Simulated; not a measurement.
Reactions of C₂H₉AlSi (`C[SiH2][CH2][AlH2]`).

Calculated with an electronic-structure code (gas phase, PBE0-D4/def2-TZVP geometries, no zero-point term in ΔE). CCSD(T)/CBS is the MP2 limit (def2-TZVPP, def2-QZVPP) plus CCSD(T) − MP2 in def2-TZVPP, frozen cores. This one scheme is used for every species. Elements past krypton have def2 core potentials. For I outer-core shells are correlated without core-valence functions, which leaves a few kJ/mol of doubt a bond. Each species was taken in one conformer, which may not be the lowest.

(1) Order these by ΔE at CCSD(T)/CBS, lowest first. (Best estimate.)
A. `C[SiH2][CH2][AlH2]` + `BS` → `BS[SiH2]C` + `[CH3][AlH2]`
B. `C[SiH2][CH2][AlH2]` + `[SiH3]OCI` → `C[SiH2]O[SiH3]` + `[AlH2][CH2]CI`
C. `C[SiH2][CH2][AlH2]` + H–F → `C[SiH2]CF` + `[AlH3]`
D. `C[SiH2][CH2][AlH2]` + `C[N]1[CH2][AlH]1` → `[AlH2][N]1[CH2][AlH]1` + `CC[SiH2]C`
E. `C[SiH2][CH2][AlH2]` + `CB[SiH3]` → `CB[SiH2]C` + `[AlH2][CH2][SiH3]`
F. `C[SiH2][CH2][AlH2]` + `COC=C=N` → `N=C=C[O][AlH2]` + `CC[SiH2]C`
G. `C[SiH2][CH2][AlH2]` + `NCS` → `[AlH2][NH]CS` + `C[SiH2]C`
H. `C[SiH2][CH2][AlH2]` + `C=C(N)CF` → `C[SiH](N)[CH2][AlH2]` + `C=CCF`

Largest T1 diagnostic: 0.015, for `N=C=C[O][AlH2]`.

## Answers

(1) F (-164.5 kJ/mol), B (-142.8 kJ/mol), D (-105.8 kJ/mol), G (-96.5 kJ/mol), H (-87.8 kJ/mol), A (-42.4 kJ/mol), E (+4.6 kJ/mol), C (+134.0 kJ/mol).

Wall times of runs on species here (2 to 15 atoms): PBE0-D4/def2-TZVPP single point (24 runs), 0.15 to 6.5 s each; PBE0-D4/def2-TZVP vibrational analysis (19 runs), 1.2 s to 6.1 min each. They ran on 2 to 4 threads of various AMD EPYC, Arm Neoverse and Intel Xeon processors (where recorded). Some hosts were shared, so the times are rough. The program was a development build.
